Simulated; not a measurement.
Reactions of B$_{2}$H$_{4}$O, SMILES `BOB`.

Gas-phase electronic energies from the program, PBE0-D4/def2-TZVP geometries. CCSD(T)/CBS is the MP2 limit (def2-TZVPP, def2-QZVPP) plus CCSD(T) − MP2 in def2-TZVPP, frozen cores. This one scheme is used for every species. For Ge outer-core shells are correlated without core-valence functions, which leaves a few kJ/mol of doubt a bond. Scalar relativity is left out up to krypton. One conformer a species, not always the lowest.

(1) Order these by ΔE at CCSD(T)/CBS, lowest first. (Best estimate.)
A. `BOB` + `N=C(N)F` → `BNC(=N)F` + `BO`
B. `BOB` + `Cl[SiH]1N[SiH2]1` → `BN1[SiH2][SiH]1Cl` + `BO`
C. `BOB` + `C[SiH](F)P` → `BP[SiH](C)F` + `BO`
D. `BOB` + `C[SiH2]B[SiH3]` → `B[SiH2]B[SiH2]C` + `BO`
E. `BOB` + `O[SiH2][GeH2][F]` → `BO[SiH2][GeH2][F]` + `BO`

Largest T1 diagnostic: 0.015, for `B[SiH2]B[SiH2]C`.

## Answers

(1) E (-0.27 eV), A (-0.17 eV), B (-0.07 eV), C (+0.65 eV), D (+1.26 eV).

Wall-clock times of runs on species here: PBE0-D4/def2-TZVP vibrational analysis (8 runs), 13 s to 2.9 min each. They ran on 2 to 4 threads of various Arm Neoverse and Intel Xeon processors (where recorded). Some shared hosts; development build.
